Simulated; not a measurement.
`CO[SiH](F)N=C=O` + HCl → `O=C=N[SiH](F)Cl` + CH₃OH at 600 K and 1 bar (ligand exchange at the Si–O bond).

Isolated molecules relaxed with PBE0-D4/def2-TZVP; ΔE leaves out vibrations. CCSD(T)/CBS is the MP2 limit (def2-TZVPP, def2-QZVPP) plus CCSD(T) − MP2 in def2-TZVPP, frozen cores. This one scheme is used for every species. One conformer a species, not always the lowest.

```tsv
species	CCSD(T)/CBS energy (Eh)	H − E (kJ/mol)	S (J/(mol·K))
`CO[SiH](F)N=C=O`	-672.58190	251.3	505.8
HCl	-460.38127	35.4	207.2
`O=C=N[SiH](F)Cl`	-1017.33874	127.4	440.1
CH₃OH	-115.61712	163.6	277.3
```

H − E and S are ideal-gas, rigid-rotor, harmonic terms from PBE0-D4/def2-TZVP, for one conformer and one mirror image of each species. 1 Eh = 2625.50 kJ/mol, R = 8.31446 J/(mol·K).

By hand: ΔE, ΔH, ΔS and ΔG.

ΔE = (-1017.33874) + (-115.61712) − (-672.58190) − (-460.38127) = 0.00731 Eh = 19.2 kJ/mol. Δ(H − E) = 127.4 + 163.6 − 251.3 − 35.4 = 4.3, so ΔH = 23.5 kJ/mol. ΔS = 440.1 + 277.3 − 505.8 − 207.2 = 4.4 J/(mol·K). ΔG = 23.5 − 600 × (4.4)/1000 = 20.9 kJ/mol.

By hand: the equilibrium constant, and the temperature at which ΔG would vanish if ΔH and ΔS stayed fixed.

log₁₀ K = −ΔG/(RT ln 10) = -1.8. ΔG = 0 at ΔH/ΔS = 5341 K, far beyond where these terms or the molecules hold.

The number of gas molecules stays the same, so ΔS is small and ΔH decides. A doubt of 5 kJ/mol in ΔE shifts log₁₀ K by 0.4 here. Other conformers and mirror images would add mixing entropy, several J/(mol·K) or more a flexible species. Modes under 60 cm⁻¹, often nearly free rotors, make the harmonic entropy too high. These are equilibria of isolated gas molecules and say nothing of rates. Largest T1 diagnostic: 0.014 (customary marks: 0.02 for closed shells, 0.045 for open ones).

Wall-clock times of runs on species here (2 to 11 atoms): PBE0-D4/def2-TZVPP single point (4 runs), 0.2 to 27 s each on 2 to 4 threads, plus one NVIDIA H100 GPU for one of the runs; PBE0-D4/def2-TZVP vibrational analysis (4 runs), 1.5 s to 1.9 min each on 2 to 4 threads, plus one NVIDIA H100 GPU for one of the runs. The processor was AMD EPYC 7R13 (where recorded). Some hosts and some GPUs were shared with other jobs. The program was a development build.
